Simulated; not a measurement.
`C#[C][Hf]([OH])([Cl])[N](C)C`. Total charge 0; spin multiplicity 1. Hf takes the def2 core potential. The structure was optimised at the PBE0-D4/def2-TZVP level. It is one conformer, not always the lowest.

```xyz
16

C     1.855   -2.970   -0.758
C     0.892   -2.246   -0.601
Hf   -0.876   -0.962   -0.374
O    -1.975   -1.578    1.056
Cl   -1.978   -0.756   -2.466
N    -0.147    0.819    0.170
C    -0.313    1.612    1.361
C     0.704    1.440   -0.822
H     2.701   -3.605   -0.896
H    -2.615   -2.054    1.577
H    -0.961    1.100    2.074
H    -0.761    2.589    1.132
H     0.652    1.799    1.852
H     0.296    2.401   -1.162
H     0.808    0.801   -1.710
H     1.716    1.609   -0.433
```

Q: What is the dipole moment at ωB97M-V/def2-TZVPP? (Estimate.)

A: the program gave: 2.58 D, with components (0.03, 0.71, 2.48) D in this frame, pointing from negative to positive charge.

Q: And with PBE, r2SCAN, B3LYP? (Estimate.)

A: The calculation gave: PBE 2.68 D, r2SCAN 2.69 D, B3LYP 2.62 D.

Q: Give the Mulliken charges with ωB97M-V, B3LYP, PBE in def2-TZVPP. (Best estimate.)

A: Computed: 
| atom | ωB97M-V | B3LYP | PBE |
| --- | --- | --- | --- |
| C1 | -0.27 | -0.20 | -0.21 |
| C2 | -0.25 | -0.30 | -0.20 |
| Hf3 | 0.82 | 0.86 | 0.67 |
| O4 | -0.38 | -0.41 | -0.36 |
| Cl5 | -0.28 | -0.32 | -0.30 |
| N6 | -0.28 | -0.27 | -0.19 |
| C7 | -0.22 | -0.17 | -0.17 |
| C8 | -0.22 | -0.15 | -0.15 |
| H9 | 0.22 | 0.23 | 0.19 |
| H10 | 0.16 | 0.18 | 0.18 |
| H11 | 0.10 | 0.09 | 0.09 |
| H12 | 0.11 | 0.09 | 0.09 |
| H13 | 0.12 | 0.09 | 0.09 |
| H14 | 0.12 | 0.10 | 0.09 |
| H15 | 0.11 | 0.09 | 0.09 |
| H16 | 0.12 | 0.10 | 0.09 |

B3LYP here is the variant with VWN-RPA as its local correlation; programs differ in this.

Wall-clock times of runs on this molecule (16 atoms): PBE0-D4/def2-TZVPP single point, 3.9 s; B97M-V/def2-TZVPP single point, 7.5 s; wB97M-V/def2-TZVPP single point, 9.1 s; PBE0-D4/def2-TZVP relaxation, 66 s; PBE0-D4/def2-TZVP vibrational analysis, 2.9 min. They ran on one NVIDIA H100 GPU, with 2 threads of AMD EPYC 7R13. The hosts and some GPUs were shared with other jobs. The program was a development build.
